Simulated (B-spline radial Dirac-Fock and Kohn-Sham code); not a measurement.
# Run log: Bk

ΔSCF core binding energies without Breit or QED terms, calculated with a radial finite-basis atomic code. Keys: rel is the Hamiltonian (dirac, or spin-free x2c and nr, where L3 and M5 stand for the whole 2p and 3d shells), method is hf or an exchange,correlation pair (spin-unpolarised, also for the hole states), nuc the nuclear model, radius_factor scales its radius, rmax is the box in bohr, h the logarithmic mesh step, order the B-spline order, points the quadrature points per cell, c_factor scales the speed of light, and damp, ndamp, maxit and tol steer the iteration. The run stops when the commutator error falls below 10·tol·max(1, Z/10), or the numerical noise floor, and the energy has settled to about 1e-8 Ha; the virial ratio is −V/T.

Input (task.json):

```json
{"items": [{"Z": 97, "q": 0, "cfg": [[1, 0, 2], [2, 0, 2], [2, 1, 6], [3, 0, 2], [3, 1, 6], [3, 2, 10], [4, 0, 2], [4, 1, 6], [4, 2, 10], [4, 3, 14], [5, 0, 2], [5, 1, 6], [5, 2, 10], [5, 3, 9], [6, 0, 2], [6, 1, 6], [7, 0, 2]], "A": 247, "rrms": 5.8153, "do": "settings", "holes": ["K", "L3", "M5"],
  "settings": [{"rel": "dirac", "method": "hf", "nuc": "fermi", "radius_factor": 2.0, "rmax": 45.0, "h": 0.3, "order": 8, "points": 10, "c_factor": 1.0, "maxit": 60, "damp": 0.5, "ndamp": 3, "tol": 1e-08}]}]}
```

Command: `python xray2_run.py task.json out`

Ground-state iterations:

```
iter   energy (Ha)        error
   1   -32107.20210793  4.37e+00
   2   -32123.07811636  8.28e-01
   3   -32134.51428305  2.48e-01
   4   -32135.58956010  8.94e-02
   5   -32135.79116786  3.64e-02
   6   -32135.81125899  1.12e-02
   7   -32135.81358407  4.95e-03
   8   -32135.81472068  2.85e-03
   9   -32135.81491490  2.36e-04
  10   -32135.81492024  5.08e-05
  11   -32135.81492048  1.26e-05
  12   -32135.81492049  1.11e-06
  13   -32135.81492049  1.75e-07
```

The ground state converged in 13 iterations, with total energy -32135.81492 Ha, virial ratio 1.79952 and highest orbital energy -5.32 eV. ΔSCF binding energies: K (1s) 131943.3 eV, L3 (2p3/2) 19511.0 eV, M5 (3d5/2) 4141.1 eV.
